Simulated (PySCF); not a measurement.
This triplet lies 0.44 eV above the relaxed quintet at the level B3LYP-D3(BJ)/def2-TZVP // PBE-D3(BJ)/def2-SVP (PySCF); other levels give the other order.

Cartesian coordinates (Å):
```xyz
13

Fe    -0.0118    -0.0236    -0.4947
C      1.5232     1.5615    -0.0199
N      0.3114     1.8960    -0.4759
N      1.8980     0.3490    -0.4413
H      2.1294     2.1986     0.6706
H     -0.1199     2.7331    -0.0737
H      2.7367    -0.0519    -0.0119
C     -1.5190    -1.5532     0.1955
N     -0.3295    -1.9323    -0.2839
N     -1.9163    -0.3852    -0.3209
H     -2.0900    -2.1203     0.9716
H      0.1222    -2.7282     0.1755
H     -2.7344     0.0564     0.1085
```
Charge 0, spin multiplicity 3.

Task: Predict the spin population on the central atom (Mulliken), charge on the central atom (meta-Löwdin), charge on the central atom (Mulliken), total energy and highest occupied spin orbital from TPSSh-D3(BJ)/def2-TZVP // PBE-D3(BJ)/def2-SVP run with PySCF.

Result: 
The spin population on the central atom (Mulliken) is 2.07 and the charge on the central atom (meta-Löwdin) comes out as 0.82 e. The charge on the central atom (Mulliken) comes out as 0.46 e. The total energy comes out as -1562.7634 Ha and the highest occupied spin orbital is -4.44 eV.
